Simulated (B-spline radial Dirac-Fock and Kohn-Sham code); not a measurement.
## Scattering functions of Pa

System: neutral protactinium, configuration [Rn] 5f2 6d3 (not the ground configuration).

The computed values come from a radial finite-basis atomic code: configuration-average Dirac-Fock orbitals. f₀ is the Fourier transform of the spherical electron density, S the Waller-Hartree incoherent function, and s = sin θ/λ. The electron scattering factor follows from the Mott-Bethe formula f_e = 0.023934 Å⁻¹·(Z − f₀)/s².

```
s (Å⁻¹)      f₀       S  f_e (Å)
      0  91.000   0.000        –
   0.05  89.223   2.192   17.010
    0.1  85.256   5.766   13.747
   0.15  80.682   9.060   10.975
    0.2  76.088  12.173    8.923
   0.25  71.724  15.143    7.382
    0.3  67.710  17.960    6.194
   0.35  64.064  20.562    5.263
    0.4  60.746  22.913    4.526
   0.45  57.697  25.049    3.936
    0.5  54.868  27.038    3.459
    0.6  49.744  30.786    2.743
    0.7  45.246  34.316    2.235
    0.8  41.325  37.605    1.858
    0.9  37.919  40.632    1.568
      1  34.937  43.372    1.342
    1.1  32.288  45.816    1.161
    1.2  29.897  47.984    1.016
    1.4  25.722  51.698    0.797
    1.6  22.268  54.907    0.643
    1.8  19.517  57.819    0.528
      2  17.419  60.510    0.440
    2.5  14.174  66.367    0.294
      3  12.139  70.902    0.210
    3.5  10.311  74.224    0.158
      4   8.631  76.705    0.123
      5   6.241  80.257    0.081
      6   5.056  82.726    0.057
```

f₀ starts at the number of electrons, 91, and has fallen to half at s ≈ 0.69 Å⁻¹. The sum of ⟨r²⟩ over the electrons is 106.3 bohr². It fixes the forward electron scattering factor, f_e(0) = (a₀/3)Σ⟨r²⟩ = 18.757 Å.
